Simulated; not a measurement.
C7H5⁺. Total charge 1; singlet. Geometry r2SCAN-D4/def2-SVP.

```tsv
atom	x (Å)	y (Å)	z (Å)
C1	-1.4955	-0.9314	0.0792
C2	-0.5247	1.0374	0.8218
C3	0.6430	-1.3910	-1.0767
C4	1.2573	-0.1982	-0.6378
C5	-0.6453	-1.5208	-0.6171
C6	-1.6710	0.2134	0.8185
C7	0.7231	0.8284	0.1817
H8	1.1704	-2.1086	-1.7134
H9	-2.5811	0.4926	1.3591
H10	1.4341	1.6428	0.3603
H11	2.2896	-0.0341	-0.9713
H12	-0.6000	1.9694	1.3957
```

The restricted singlet is unstable towards broken spin symmetry in Hartree–Fock (as tested in another run); at PBE-D4/def2-SVP, PBE-D4/def2-TZVP, BLYP-D4/def2-TZVP, r2SCAN-D4/def2-TZVP and others this wasn't settled. Another isomer (singlet) lies 0.17 eV lower at PBE0-D4/def2-TZVP; other spin states weren't run for this one.

Task: Estimate the orbital energies around the gap (eV) with PBE-D4/def2-SVP, PBE-D4/def2-TZVP, BLYP-D4/def2-TZVP, r2SCAN-D4/def2-TZVP, PBE0-D4/def2-TZVP.

Result: 
```json
{"orbital": "HOMO−5", "PBE-D4/def2-SVP": "-15.43", "PBE-D4/def2-TZVP": "-15.36", "BLYP-D4/def2-TZVP": "-15.13", "r2SCAN-D4/def2-TZVP": "-15.67", "PBE0-D4/def2-TZVP": "-16.73"}
{"orbital": "HOMO−4", "PBE-D4/def2-SVP": "-14.89", "PBE-D4/def2-TZVP": "-14.86", "BLYP-D4/def2-TZVP": "-14.78", "r2SCAN-D4/def2-TZVP": "-15.24", "PBE0-D4/def2-TZVP": "-16.44"}
{"orbital": "HOMO−3", "PBE-D4/def2-SVP": "-14.89", "PBE-D4/def2-TZVP": "-14.85", "BLYP-D4/def2-TZVP": "-14.76", "r2SCAN-D4/def2-TZVP": "-15.23", "PBE0-D4/def2-TZVP": "-16.42"}
{"orbital": "HOMO−2", "PBE-D4/def2-SVP": "-13.40", "PBE-D4/def2-TZVP": "-13.32", "BLYP-D4/def2-TZVP": "-13.10", "r2SCAN-D4/def2-TZVP": "-13.50", "PBE0-D4/def2-TZVP": "-14.27"}
{"orbital": "HOMO−1", "PBE-D4/def2-SVP": "-13.21", "PBE-D4/def2-TZVP": "-13.13", "BLYP-D4/def2-TZVP": "-12.91", "r2SCAN-D4/def2-TZVP": "-13.30", "PBE0-D4/def2-TZVP": "-14.10"}
{"orbital": "HOMO", "PBE-D4/def2-SVP": "-12.21", "PBE-D4/def2-TZVP": "-12.14", "BLYP-D4/def2-TZVP": "-12.01", "r2SCAN-D4/def2-TZVP": "-12.34", "PBE0-D4/def2-TZVP": "-13.36"}
{"orbital": "LUMO", "PBE-D4/def2-SVP": "-9.14", "PBE-D4/def2-TZVP": "-9.08", "BLYP-D4/def2-TZVP": "-8.89", "r2SCAN-D4/def2-TZVP": "-8.97", "PBE0-D4/def2-TZVP": "-8.24"}
{"orbital": "LUMO+1", "PBE-D4/def2-SVP": "-8.71", "PBE-D4/def2-TZVP": "-8.65", "BLYP-D4/def2-TZVP": "-8.46", "r2SCAN-D4/def2-TZVP": "-8.51", "PBE0-D4/def2-TZVP": "-7.77"}
{"orbital": "LUMO+2", "PBE-D4/def2-SVP": "-7.75", "PBE-D4/def2-TZVP": "-7.76", "BLYP-D4/def2-TZVP": "-7.64", "r2SCAN-D4/def2-TZVP": "-7.63", "PBE0-D4/def2-TZVP": "-6.74"}
{"orbital": "LUMO+3", "PBE-D4/def2-SVP": "-4.37", "PBE-D4/def2-TZVP": "-4.36", "BLYP-D4/def2-TZVP": "-4.21", "r2SCAN-D4/def2-TZVP": "-3.89", "PBE0-D4/def2-TZVP": "-3.09"}
{"orbital": "LUMO+4", "PBE-D4/def2-SVP": "-3.77", "PBE-D4/def2-TZVP": "-3.97", "BLYP-D4/def2-TZVP": "-3.97", "r2SCAN-D4/def2-TZVP": "-3.24", "PBE0-D4/def2-TZVP": "-2.93"}
{"orbital": "LUMO+5", "PBE-D4/def2-SVP": "-3.06", "PBE-D4/def2-TZVP": "-3.16", "BLYP-D4/def2-TZVP": "-3.20", "r2SCAN-D4/def2-TZVP": "-2.53", "PBE0-D4/def2-TZVP": "-2.28"}
```

Wall-clock times with 12 atoms in the input: PBE-D4/def2-SVP single point, 0.95 s; BLYP-D4/def2-TZVP single point, 2.1 s; PBE-D4/def2-TZVP single point, 2.3 s; PBE0-D4/def2-TZVP single point, 3.6 s; r2SCAN-D4/def2-TZVP single point, 3.8 s. They ran on 4 threads of Arm Neoverse V2. Launch command: `dft run in.yaml --threads 4 --pin off --events-out ev --progress --plain --max-ram 4787MiB`. The times give a sense of scale, and aren't a controlled comparison. The hosts were shared with other jobs. The program was a development build.
